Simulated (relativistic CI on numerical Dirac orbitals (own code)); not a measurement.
# Inner-shell lines of Mo³⁶⁺

Method of calculation: Dirac-Coulomb-Breit CI, separate exchange-only KLI orbitals for each configuration, QED by a radiative potential, valence Slater integrals scaled by 0.85 (own radial code, finite nucleus).

Configuration list: 1s2.2s2.2p2, 1s.2s2.2p3, 1s.2s2.2p2.3p, 1s.2s.2p3.3p, 1s2.2s.2p3, 1s.2s.2p4. Levels of other configurations are missing.

The table holds the strongest lines. The upper levels have an inner-shell vacancy. Auger decay, open to those above the ionisation limit, is not computed, and radiative decays to configurations outside the model are missing too. Absolute energies can be off by a few tenths of a per cent, and at this charge the scaling can make term splittings too narrow, so close lines can change order. LS names give the leading component, which can be well under half, for lower levels too. Brackets number the levels in order of energy.

```tsv
λ (Å)	Upper	Lower	A (s⁻¹)	gA (s⁻¹)
0.702927	1s.2s.2p4 3D_3 [33]	1s2.2s.2p3 3P°_2 [14]	8.90e+14	6.23e+15
0.702369	1s.2s2.2p3 3D°_3 [19]	1s2.2s2.2p2 3P_2 [4]	1.03e+15	7.23e+15
0.700614	1s.2s.2p4 3P_2 [30]	1s2.2s.2p3 3D°_3 [9]	1.06e+15	5.30e+15
0.698948	1s.2s.2p4 5P_3 [24]	1s2.2s.2p3 5S°_2 [5]	9.71e+14	6.80e+15
0.69773	1s.2s.2p4 3D_1 [29]	1s2.2s.2p3 3D°_1 [7]	3.51e+15	1.05e+16
0.697717	1s.2s.2p4 3D_3 [33]	1s2.2s.2p3 3D°_3 [9]	1.86e+15	1.31e+16
0.697596	1s.2s.2p4 5P_2 [32]	1s2.2s.2p3 3D°_2 [8]	1.87e+15	9.37e+15
0.697499	1s.2s.2p4 3P_1 [37]	1s2.2s.2p3 1D°_2 [12]	2.89e+15	8.68e+15
0.697424	1s.2s.2p4 5P_2 [25]	1s2.2s.2p3 5S°_2 [5]	2.43e+15	1.22e+16
0.697265	1s.2s2.2p3 3D°_1 [17]	1s2.2s2.2p2 3P_0 [1]	2.26e+15	6.79e+15
0.69713	1s.2s.2p4 3P_1 [38]	1s2.2s.2p3 3P°_1 [13]	1.68e+15	5.03e+15
0.696973	1s.2s2.2p3 3S°_1 [20]	1s2.2s2.2p2 3P_1 [2]	2.92e+15	8.75e+15
0.696952	1s.2s2.2p3 3P°_2 [26]	1s2.2s2.2p2 3P_2 [4]	2.06e+15	1.03e+16
0.696951	1s.2s.2p4 3S_1 [27]	1s2.2s.2p3 5S°_2 [5]	1.66e+15	4.98e+15
0.696864	1s.2s2.2p3 1D°_2 [21]	1s2.2s2.2p2 1D_2 [3]	2.99e+15	1.49e+16
0.696784	1s.2s.2p4 1D_2 [39]	1s2.2s.2p3 1D°_2 [12]	1.12e+15	5.60e+15
0.69675	1s.2s.2p4 3S_1 [40]	1s2.2s.2p3 3P°_2 [14]	2.95e+15	8.85e+15
0.696565	1s.2s.2p4 3P_2 [35]	1s2.2s.2p3 3D°_3 [9]	2.17e+15	1.08e+16
0.696485	1s.2s.2p4 3P_1 [34]	1s2.2s.2p3 3D°_2 [8]	2.25e+15	6.76e+15
0.696195	1s.2s2.2p3 1P°_1 [28]	1s2.2s2.2p2 3P_2 [4]	2.93e+15	8.78e+15
```

Run time: the calculation behind this needed 0.48 s (wall time) on one thread (processor not recorded).
